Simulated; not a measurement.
Ionisation ladder of selenium, from Se22+ to Se28+. Each ion is in the ground configuration listed by NIST, and IE = E(next ion) - E(this ion). Method: non-relativistic Kohn-Sham, TPSS, spin-polarised, spherical densities, point nucleus; open shells are filled with parallel spins first; meta-GGA in the generalised Kohn-Sham scheme; computed with a radial shooting solver on a logarithmic mesh with Libxc functionals.

species  configuration  E (hartree)  IE, Delta-SCF (eV)  -e(HOMO) (eV)     HOMO  IE, NIST (eV)       kind  error (eV)
Se22+         [Ne] 3s2  -2103.25474              974.56         955.23       3s            990  semi-emp.       -15.0
Se23+         [Ne] 3s1  -2067.44045              1023.9         1004.4    3s up         1036.4  semi-emp.       -12.5
Se24+             [Ne]  -2029.81286              2539.0         2474.5       2p           2541  semi-emp.        -1.7
Se25+     [He] 2s2 2p5  -1936.50645              2668.1         2603.6  2p down           2674  semi-emp.        -5.9
Se26+     [He] 2s2 2p4  -1838.45432              2795.2         2732.4  2p down           2820  semi-emp.       -24.8
Se27+     [He] 2s2 2p3  -1735.73388              2974.9         2906.0    2p up           2964  semi-emp.       +10.9
Se28+     [He] 2s2 2p2  -1626.40943              3112.6         3043.8    2p up           3146  semi-emp.       -33.4

Reference values: NIST Atomic Spectra Database (exp. = measured, semi-emp. = semi-empirical, theory = theoretical value adopted there). Errors are taken from the NIST values before rounding. The ionisation energy per charge of the ion left behind rises most, in proportion, at Se24+ ([Ne]), from 42.662 to 101.56 eV. Against the entries that are not theoretical the mean signed error is -0.7 % and the largest -1.5 %. Relativity is left out here; it binds the outer s electron of Se23+ more strongly by about 9.6 eV or 0.93 % (one-electron estimate). Open shells are spherical and high-spin; term and fine-structure splittings are not resolved.

Time and hardware: 8 timed runs behind this took 0.08 to 0.13 s of wall time each (median 0.095 s), on one thread (processor not recorded).
